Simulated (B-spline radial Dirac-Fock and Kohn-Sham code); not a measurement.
Kohn-Sham estimates against Dirac-Fock for the levels of Lr⁹⁹⁺

System: the Lr⁹⁹⁺ ion, [He] 2s2.

The density-functional columns are spherical, spin-unpolarised Dirac-Kohn-Sham results without Breit or QED terms: −ε is minus the orbital energy of the initial state and ΔSCF the difference of two total energies. The reference in the last column comes from relaxed Dirac-Fock hole states (ΔSCF) with Breit and QED corrections and a finite nucleus. All numbers are from a B-spline atomic structure program, in eV; a selection of levels is shown. The Kohn-Sham columns are given as differences from the reference. For the 1s level of heavy atoms much of the gap between ΔSCF and the reference is the Breit and QED part, -932.6 eV here; for other levels the error of the functional can be larger.

```
  level  LDA −ε − DF  LDA ΔSCF − DF  Dirac-Fock
 K (1s)        -75.6         +958.4    168543.6
L1 (2s)        -82.0         +166.3     43158.6
```

For the outermost level NIST gives 43200 ± 500 eV (theoretical); the differences from it are LDA −ε -123.38, LDA ΔSCF +124.93, Dirac-Fock -41.37 eV.

Values without a named source are computed, but for edge energies of neutral atoms, which are taken from tables.
